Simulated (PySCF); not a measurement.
Molecule: `FC1=CC=CC(F)=C1`, C6H4F2.

Atom-mapped SMILES (the numbers label the heavy atoms): `[F:1][c:2]1[cH:3][cH:4][cH:5][c:6]([F:7])[cH:8]1`; H(Xn) means a hydrogen on atom n.

Geometry PBE0-D3(BJ)/def2-SVP throughout; GIAO in PySCF, gas phase, one conformer, non-relativistic; equivalent atoms averaged; basis pcSseg-1.

For orientation, wB97X-D gives these shifts δ (against CFCl3, TMS at the same level): F1/F7 -104.2, C2/C6 172.9, C4 137.9, C3/C5 116.8, C8 109.8, H(C4) 7.44, H(C3)/H(C5) 6.95, H(C8) 6.88 ppm.

A run gave: F1/F7 -102.3, C2/C6 176.2, C4 140.3, C3/C5 118.9, C8 111.7, H(C4) 7.38, H(C3)/H(C5) 6.92, H(C8) 6.87 ppm (shifts δ (against CFCl3, TMS at the same level)).

**Question.** Which functional was used in that run?
A. LC-wPBE
B. CAM-B3LYP
C. PBE
D. BLYP

**Answer.** B. F1/F7 tells them apart best: CAM-B3LYP gives -102.3, LC-wPBE gives -89.9, BLYP gives -115.2, PBE gives -114.0 ppm.

Timing: 5 timed runs behind this (inputs of 12 atoms) needed 16 to 24 s of wall time each (median 18 s), on one thread (processor not recorded). Of these: wB97X-D/pcSseg-1 NMR shielding, 16 s; CAM-B3LYP/pcSseg-1 NMR shielding, 24 s. Each time covers all that its run computed.
